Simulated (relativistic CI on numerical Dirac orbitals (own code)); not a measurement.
# Calculated levels, Rf XXXV

Calculated at this level of theory: Dirac-Coulomb-Breit CI, orbitals from a KLI potential per configuration, a model potential for QED, unscaled Slater integrals (own radial code, finite nucleus).

Configuration list (outside the closed core [Kr] 4d10 4f14): 5s²5p⁶5d², 5s²5p⁶5d5f, 5s²5p⁵5d³, 5s²5p⁶5d5g, 5s²5p⁶5d6s, 5s²5p⁵5d²5f, 5s5p⁶5d³, 5s²5p⁶5f6s, 5s²5p⁶5d6p, 5s²5p⁵5d²5g, 5s5p⁶5d²5f, 5s²5p⁶5f², 5s²5p⁵5f³, 5s²5p⁶6s², 5s²5p⁵5f6s². Double excitations out of closed p, d and f shells are left out; levels of such configurations are missing from the list, as are those of other unlisted configurations, and high levels can miss mixing partners. These lack a partner that the ground configuration has and come out too high: 5s²5p⁵5d²5g, 5s5p⁶5d²5f.

The lowest level is 5s²5p⁶5d² ³F2, with 72 % of that term; Hund's rules for 5s²5p⁶5d² give ³F with J = 2, in agreement.

| No. | Configuration | Term | J | E (cm⁻¹) | % | Landé g | Lifetime (s) |
| --- | --- | --- | --- | --- | --- | --- | --- |
| 1 | 5s²5p⁶5d² | ³F | 2 | 0 | 72 | 0.772 |  |
| 2 | 5s²5p⁶5d² | ³P | 0 | 53377 | 69 |  | 2.16e-01 |
| 3 | 5s²5p⁶5d² | ³F | 3 | 198026 | 99 | 1.080 | 6.98e-06 |
| 4 | 5s²5p⁶5d² | ³P | 2 | 221442 | 50 | 1.174 | 1.45e-05 |
| 5 | 5s²5p⁶5d² | ³P | 1 | 229724 | 99 | 1.498 | 1.29e-05 |
| 6 | 5s²5p⁶5d² | ¹G | 4 | 230899 | 72 | 1.067 | 2.16e-03 |
| 7 | 5s²5p⁶5d² | ³F | 4 | 415345 | 72 | 1.177 | 5.24e-06 |
| 8 | 5s²5p⁶5d² | ¹D | 2 | 433814 | 47 | 1.210 | 4.95e-06 |
| 9 | 5s²5p⁶5d² | ¹S | 0 | 493468 | 69 |  | 3.27e-06 |
| 10 | 5p⁵5d³(2D) | ³D° | 2 | 1126409 | 27 | 1.105 | 1.24e-10 |
| 11 | 5p⁵5d³(4F) | ⁵D° | 1 | 1139925 | 28 | 1.016 | 8.91e-11 |
| 12 | 5p⁵5d³(4F) | ⁵D° | 0 | 1147712 | 49 |  | 2.75e-09 |
| 13 | 5p⁵5d³(2D) | ³F° | 3 | 1158005 | 25 | 1.069 | 2.65e-10 |
| 14 | 5p⁵5d³(4F) | ⁵F° | 3 | 1297236 | 37 | 1.291 | 1.79e-10 |
| 15 | 5p⁵5d³(4P) | ⁵S° | 2 | 1312111 | 29 | 1.573 | 1.20e-10 |
| 16 | 5p⁵5d³(4F) | ⁵G° | 4 | 1314529 | 31 | 1.200 | 2.72e-10 |
| 17 | 5p⁵5d³(2G) | ³F° | 2 | 1328002 | 38 | 1.066 | 8.51e-11 |
| 18 | 5p⁵5d³(4F) | ⁵D° | 1 | 1331920 | 40 | 0.986 | 8.53e-11 |
| 19 | 5p⁵5d³(2F) | ³G° | 5 | 1337875 | 32 | 1.156 | 1.23e-10 |
| 20 | 5p⁵5d³(4P) | ³P° | 0 | 1339284 | 40 |  | 1.23e-10 |
| 21 | 5p⁵5d³(4F) | ³G° | 3 | 1340498 | 44 | 1.019 | 1.19e-10 |
| 22 | 5p⁵5d³(2G) | ³F° | 4 | 1341320 | 31 | 1.103 | 1.58e-10 |
| 23 | 5p⁵5d³(2G) | ³H° | 6 | 1343521 | 43 | 1.119 | 8.95e-03 |
| 24 | 5p⁵5d³(4F) | ³G° | 4 | 1362380 | 32 | 1.102 | 3.32e-10 |
| 25 | 5p⁵5d³(4P) | ³D° | 2 | 1365691 | 32 | 1.203 | 1.72e-10 |
| 26 | 5p⁵5d³(2P) | ³S° | 1 | 1365937 | 33 | 1.629 | 6.40e-11 |
| 27 | 5p⁵5d³(4F) | ³G° | 3 | 1369153 | 26 | 1.157 | 1.26e-10 |
| 28 | 5p⁵5d³(2G) | ³G° | 5 | 1389305 | 32 | 1.079 | 3.75e-10 |
| 29 | 5p⁵5d³(2D) | ³F° | 4 | 1405561 | 35 | 1.208 | 1.57e-09 |
| 30 | 5p⁵5d³(2D) | ³P° | 2 | 1415930 | 34 | 1.253 | 7.41e-11 |
| 31 | 5p⁵5d³(2H) | ³G° | 3 | 1421712 | 53 | 0.861 | 2.93e-12 |
| 32 | 5p⁵5d³(2D) | ³D° | 3 | 1445722 | 41 | 1.226 | 3.07e-11 |
| 33 | 5p⁵5d³(2G) | ³F° | 2 | 1453541 | 41 | 0.833 | 1.62e-12 |
| 34 | 5p⁵5d³(4P) | ³D° | 1 | 1481667 | 34 | 0.812 | 9.57e-13 |
| 35 | 5p⁵5d³(2F) | ³D° | 1 | 1500090 | 41 | 0.860 | 1.59e-12 |
| 36 | 5p⁵5d³(4F) | ⁵F° | 4 | 1502024 | 26 | 1.254 | 4.54e-10 |
| 37 | 5p⁵5d³(2D) | ³D° | 2 | 1515262 | 30 | 1.273 | 2.13e-10 |
| 38 | 5p⁵5d³(4F) | ⁵G° | 5 | 1518019 | 40 | 1.219 | 1.20e-10 |
| 39 | 5p⁵5d³(4F) | ⁵G° | 6 | 1531115 | 50 | 1.187 | 7.89e-06 |
| 40 | 5p⁵5d³(4P) | ⁵D° | 3 | 1541597 | 21 | 1.177 | 3.01e-11 |
| 41 | 5p⁵5d³(2P) | ³D° | 2 | 1541951 | 33 | 1.286 | 3.21e-11 |
| 42 | 5p⁵5d³(2D) | ³P° | 1 | 1545278 | 62 | 1.472 | 5.56e-11 |
| 43 | 5p⁵5d³(4F) | ³G° | 4 | 1547146 | 33 | 1.167 | 7.34e-11 |
| 44 | 5p⁵5d³(2H) | ³I° | 7 | 1550593 | 100 | 1.140 | 1.99e-05 |
| 45 | 5p⁵5d³(4F) | ³G° | 5 | 1551110 | 37 | 1.157 | 1.29e-10 |
| 46 | 5p⁵5d³(2D) | ³D° | 3 | 1555912 | 51 | 1.248 | 7.06e-11 |
| 47 | 5p⁵5d³(2D) | ³F° | 4 | 1557699 | 43 | 1.142 | 1.91e-11 |
| 48 | 5p⁵5d³(2F) | ³G° | 5 | 1570486 | 59 | 1.135 | 3.09e-11 |
| 49 | 5p⁵5d³(2F) | ³F° | 3 | 1572868 | 37 | 1.257 | 7.67e-11 |
| 50 | 5p⁵5d³(2F) | ¹G° | 4 | 1578319 | 39 | 1.156 | 5.12e-10 |
| 51 | 5p⁵5d³(2H) | ³H° | 6 | 1584295 | 68 | 1.113 | 1.41e-05 |
| 52 | 5p⁵5d³(4P) | ³D° | 1 | 1585057 | 57 | 0.811 | 5.41e-11 |
| 53 | 5p⁵5d³(2D) | ³P° | 0 | 1588132 | 79 |  | 1.86e-10 |
| 54 | 5p⁵5d³(2F) | ¹D° | 2 | 1598102 | 40 | 0.979 | 1.12e-10 |
| 55 | 5s²5p⁶5d5f | ³H° | 4 | 1601287 | 59 | 0.901 | 2.50e-11 |
| 56 | 5p⁵5d³(4F) | ³G° | 3 | 1613963 | 23 | 1.167 | 1.23e-11 |
| 57 | 5p⁵5d³(2D) | ³F° | 4 | 1624247 | 45 | 1.130 | 2.93e-11 |
| 58 | 5p⁵5d³(2D) | ³P° | 2 | 1631592 | 24 | 1.293 | 9.89e-12 |
| 59 | 5p⁵5d³(2H) | ³G° | 5 | 1638025 | 39 | 1.086 | 1.68e-11 |
| 60 | 5p⁵5d³(2D) | ³P° | 1 | 1643501 | 41 | 1.151 | 4.75e-11 |
| 61 | 5p⁵5d³(2D) | ³F° | 3 | 1656661 | 37 | 1.085 | 7.29e-12 |
| 62 | 5p⁵5d³(2F) | ³D° | 2 | 1662913 | 35 | 1.044 | 1.87e-12 |
| 63 | 5p⁵5d³(2G) | ³F° | 3 | 1670101 | 30 | 1.056 | 1.91e-12 |
| 64 | 5p⁵5d³(2D) | ³D° | 2 | 1670510 | 43 | 1.069 | 4.30e-12 |
| 65 | 5s²5p⁶5d5f | ³F° | 2 | 1672609 | 29 | 0.966 | 6.75e-13 |
| 66 | 5p⁵5d³(2D) | ³P° | 1 | 1679388 | 39 | 1.090 | 1.96e-12 |
| 67 | 5p⁵5d³(2D) | ³P° | 0 | 1686456 | 68 |  | 1.96e-12 |
| 68 | 5s²5p⁶5d5f | ³H° | 4 | 1687806 | 30 | 1.006 | 2.14e-12 |
| 69 | 5p⁵5d³(4F) | ³D° | 2 | 1716759 | 29 | 1.010 | 6.64e-13 |
| 70 | 5p⁵5d³(4P) | ³S° | 1 | 1719409 | 29 | 1.463 | 5.47e-13 |

Energies count from the lowest computed level; ° marks odd parity; lifetimes are radiative, by E1, M1, E2, M2, E3 decay to levels of this space only. Percentages are summed over parent terms; the parents shown are those of the largest component, closed shells are left out there.

The mean weight of the leading LS term, summed over parents, in these 70 levels is 44 %, and that of the leading jj configuration (from the same eigenvectors) 91 %, so jj coupling describes them better and the LS labels are nominal.

At this charge energies of transitions that change n are usually good to better than 1 %, and those within a shell (Δn = 0) to a few per cent. Terms inside the open d or f shell come out 10 to 20 % too wide with unscaled integrals.

LS names give the leading component of a level, which can be under half, so a name can repeat, a term be missing and a line seem to break the LS rules.

Run time: the run behind this took 1.7 s of wall time on one thread of Arm Neoverse V2. The host was shared with other jobs, which can slow a run.
